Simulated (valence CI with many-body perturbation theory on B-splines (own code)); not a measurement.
**Rf82+: what the settings do**

Computed by configuration interaction combined with many-body perturbation theory (CI+MBPT): four valence electrons over a frozen Dirac-Fock core [Ar], a basis of 6 s, 6 p, 5 d, 5 f, 1 g functions for each j, with the one-electron correlation potential Σ1, the two-electron term Σ2, the three-electron term Σ3, Breit, model QED; selected CI, second order for the rest, scaled by the run's own slope (own B-spline code, finite nucleus).

The last digits are not significant, and no measured levels were compared; by estimate large intervals hold to a few tenths of a per cent, small ones and those within an open d or f shell to about a per cent. The list stops below the first excitations out of the core. Only levels of the ground parity were solved; by the run's estimate the other parity begins above the list, which can be wrong where configurations are misplaced.

The reference run has the lowest level (3d3/2^4) J=0 and an ionisation energy of 11755.1 eV. Its largest variational space holds 4994 state functions.

Levels are named by their leading jj configuration (3d3/2^4 stands for four electrons in 3d with j = 3/2), which in mixed levels can hold well under half, so a name can repeat and another be missing.

Changed runs:
A. scale of Σ1 1 → 0; scale of Σ2 1 → 0; three-electron term on → off
B. selection threshold (hartree) 2e-08 → 1e-06; QED terms on → off
C. QED terms on → off; natural orbitals for correlation on → off
D. Davidson tolerance 2e-05 → 0.03 (bad on purpose)

Excitation energies of the reference run in cm⁻¹, and shifts in cm⁻¹:

| Level | Reference | A | B | C | D |
| --- | --- | --- | --- | --- | --- |
| (3d3/2^3 3d5/2) J=1 | 2782230 | -15872 | -6491 | -8002 | 0 |
| (3d3/2^3 3d5/2) J=4 | 2903660 | -14411 | -6451 | -7634 | 0 |
| (3d3/2^3 3d5/2) J=2 | 2979620 | -12986 | -6486 | -6876 | 0 |
| (3d3/2^3 3d5/2) J=3 | 3013710 | -12506 | -6460 | -6861 | 0 |
| Ionisation energy (eV) | 11755.1 | -12.7 | -0.6 | -1.2 | 0 |

No effect on these energies: D.

Run times: 5 timed runs behind this took 16 to 22 s of wall time each (median 22 s), on one thread of Intel Xeon Platinum 8375C (Ice Lake). The hosts were shared with other jobs.
